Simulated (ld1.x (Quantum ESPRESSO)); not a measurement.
Configuration tests for chromium (Cr) (PAW)

chromium, PAW, made with ld1.x (Quantum ESPRESSO) 7.5 (Wu–Cohen, scalar-relativistic). Core [Ne], reference 3s2 3p6 3d4 4s0 4p0 (charge +2). Waves: 3s (bound): rcut 1.50, rcutus 1.70 bohr; 4s (bound, empty): rcut 1.50, rcutus 1.70 bohr; 3p (bound): rcut 1.75, rcutus 1.95 bohr; 4p (bound, empty): rcut 1.75, rcutus 1.95 bohr; 3d (bound): rcut 1.10, rcutus 1.25 bohr; 3d channel at -0.2 Ry: rcut 1.10, rcutus 1.25 bohr. Local part: all-electron potential smoothed inside 1.10 bohr (lloc = -1). Core correction: a·sin(br)/r model core, default radius (ld1.x builds one for every PAW set, though the input has nlcc=.false.). Augmentation charge: BESSEL, radius 0.80 bohr.

Energies are relative to the spin-unpolarised reference configuration 3s2 3p6 3d4 4s0 4p0; without spin polarisation the order of configurations can differ from experiment.

Its overlap operator is not positive definite in a basis up to 400 Ry (lowest eigenvalue s -0.0010), so the file is unfit for use: the generalised eigenproblem breaks down once the basis is large enough, and its test numbers describe a broken file.

```json
{"valence configuration": "3s2 3p6 3d5 4s1 4p0", "charge": "0", "ΔE all-electron (eV)": "-22.857", "error AE − PS (meV)": "+1.6"}
{"valence configuration": "3s2 3p6 3d5 4s0 4p0", "charge": "+1", "ΔE all-electron (eV)": "-16.016", "error AE − PS (meV)": "+0.3"}
{"valence configuration": "3s2 3p6 3d3 4s0 4p0", "charge": "+3", "ΔE all-electron (eV)": "30.736", "error AE − PS (meV)": "+0.7"}
{"valence configuration": "3s2 3p6 3d4 4s1 4p0", "charge": "+1", "ΔE all-electron (eV)": "-14.836", "error AE − PS (meV)": "+2.6"}
{"valence configuration": "3s2 3p6 3d2 4s0 4p0", "charge": "+4", "ΔE all-electron (eV)": "79.108", "error AE − PS (meV)": "-5.7"}
{"valence configuration": "3s1 3p6 3d5 4s1 4p0", "charge": "+1", "ΔE all-electron (eV)": "57.213", "error AE − PS (meV)": "-20"}
{"valence configuration": "3s2 3p5 3d5 4s1 4p0", "charge": "+1", "ΔE all-electron (eV)": "28.592", "error AE − PS (meV)": "-9.5"}
```

The ghost test of this file was not conclusive.

Timing: the run behind this needed 1.5 s on one thread (processor not recorded).
